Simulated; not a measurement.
Gas-phase electronic energies from the program, PBE0-D4/def2-TZVP geometries. CBS: MP2 limit from def2 TZ/QZ plus the TZ coupled-cluster correction, frozen cores. Functionals use def2-TZVPP. B3LYP here is the variant with VWN-RPA as its local correlation; programs differ in this. For Ge outer-core shells are correlated without core-valence functions, which leaves a few kJ/mol of doubt a bond. Scalar relativity is left out up to krypton. One conformer a species, not always the lowest. Close contacts that the SMILES don't draw, and that count in the energies: S···B 2.15 Å in `BCC(F)S`.

Consider the formal exchange of groups at a Ge–C bond: `C=[CH][GeH2][OH]` + `BCC(F)S` → `[BH2][GeH2][OH]` + `C=CCC(F)S`.

(1) Is it downhill or uphill in electronic energy at CCSD(T)/CBS, and by how much? (An estimate is asked.)

(2) What do these levels give: r2SCAN-D4, PBE0-D4, B3LYP-D4, ωB97M-V, B2PLYP, PBE, B3LYP, MP2/def2-TZVPP, SCS-MP2/def2-TZVPP, SCS-MP2/def2-QZVPP, HF/CBS(def2), CCSD/CBS(def2)? (An estimate is asked.)

Largest T1 diagnostic among the species: 0.012.

## Answers

(1) The calculation gave: Uphill: ΔE = +47.5 kJ/mol.

(2) Computed: r2SCAN-D4 59.1, PBE0-D4 59.1, B3LYP-D4 42.6, ωB97M-V 53.7, B2PLYP 46.2, PBE 64.0, B3LYP 40.3, MP2/def2-TZVPP 60.1, SCS-MP2/def2-TZVPP 49.1, SCS-MP2/def2-QZVPP 47.2, HF/CBS(def2) 6.3, CCSD/CBS(def2) 39.3 kJ/mol.

From PBE to PBE0 (25 % exact exchange), in def2-TZVPP and without D4, ΔE moves by −5.6 kJ/mol. In def2-TZVPP, CCSD(T) changes the Hartree–Fock value by +43.4 kJ/mol (the triples alone add +8.2 kJ/mol) and MP2 changes it by +52.9 kJ/mol.

Wall-clock times of runs on species here (8 to 13 atoms): PBE0-D4/def2-TZVPP single point (4 runs), 2.1 to 2.9 s each on 2 to 4 threads, plus one NVIDIA H100 GPU for one of the runs; PBE0-D4/def2-TZVP vibrational analysis, 89 s on 2 threads. They ran on various AMD EPYC and Arm Neoverse processors. The hosts and some GPUs were shared, so the times are rough. The program was a development build.
